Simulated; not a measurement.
V V, configuration [Ar] 3d1.

Calculated with a radial shooting solver on a logarithmic mesh with Libxc functionals: scalar-relativistic Kohn-Sham, BLYP, spin-polarised, spherical densities, finite nucleus; open shells are filled with parallel spins first; Fermi nuclear charge, rms radius 3.6002 fm.

Energy parts (eV):
| part | energy |
|---|---|
| total | -25734.806 |
| kinetic | 25977.497 |
| electron-nucleus | -60195.729 |
| Hartree | 9677.933 |
| exchange-correlation | -1194.507 |

Orbitals (lengths in bohr, moments of r in powers of bohr; <r^-3> diverges for s and p1/2):
orbital	occ.	eigenvalue (eV)	<r^-3>
1s up	1	-5422.419	-
1s down	1	-5422.424	-
2s up	1	-659.9326	-
2s down	1	-659.4613	-
2p up	3	-560.5031	310.5
2p down	3	-560.1390	310.9
3s up	1	-123.6207	-
3s down	1	-122.3184	-
3p up	3	-96.8240	40.46
3p down	3	-95.5521	40.28
3d up	1	-55.7134	3.734
3d down	0	-54.5047	3.703

The highest occupied level is 3d up at -55.713 eV. The electron density at the nucleus is 9951 e/bohr^3 (large components only). The spin density at the nucleus is -0.2624 e/bohr^3 (1s -0.0038, 2s -0.4473, 3s 0.1887).

Run time: the calculation behind this took 0.15 s (wall time) on one thread (processor not recorded).
